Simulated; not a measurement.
Consider the redistribution: `[CH3][Cd][Cl]` + `[NH2][Zn][Br]` → `[Cl][Cd][Br]` + `[CH3][Zn][NH2]`.

Computed with an electronic-structure code on PBE0-D4/def2-TZVP structures; ΔE is electronic, products minus reactants. CBS: MP2 limit from def2 TZ/QZ plus the TZ coupled-cluster correction, frozen cores. DFT in def2-TZVPP. Elements past krypton have def2 core potentials. For Br, Cd outer-core shells are correlated without core-valence functions, which leaves a few kJ/mol of doubt a bond. Scalar relativity is left out up to krypton. One conformer a species, not always the lowest.

```json
{"level": "PBE0", "ΔE (kJ/mol)": "15.0"}
{"level": "CCSD(T)/def2-SVP", "ΔE (kJ/mol)": "15.2"}
```

Question: What does CCSD(T)/CBS give? (An estimate is asked.)

Answer: The calculation gave: +16.1 kJ/mol. The listed levels differ from it by -1.1, -0.9 kJ/mol.

Largest T1 diagnostic among the species: 0.014.

In def2-TZVPP, CCSD(T) changes the Hartree–Fock value by +7.6 kJ/mol (the triples alone add +0.9 kJ/mol) and MP2 by +11.0 kJ/mol. Leaving LDA and LC-ωPBE aside and taking each functional with its dispersion term where it has one, the values, not all of them listed here, spread over 5.1 kJ/mol, from B97M-V to PBE-QIDH.

Wall times of runs on species here (3 to 8 atoms): PBE0-D4/def2-TZVPP single point (4 runs), 0.9 to 3.4 s each; PBE0-D4/def2-TZVP vibrational analysis (4 runs), 24 to 88 s each. They ran on 2 to 4 threads of Arm Neoverse V2 (where recorded). Some hosts were shared, so the times are rough. The program was a development build.
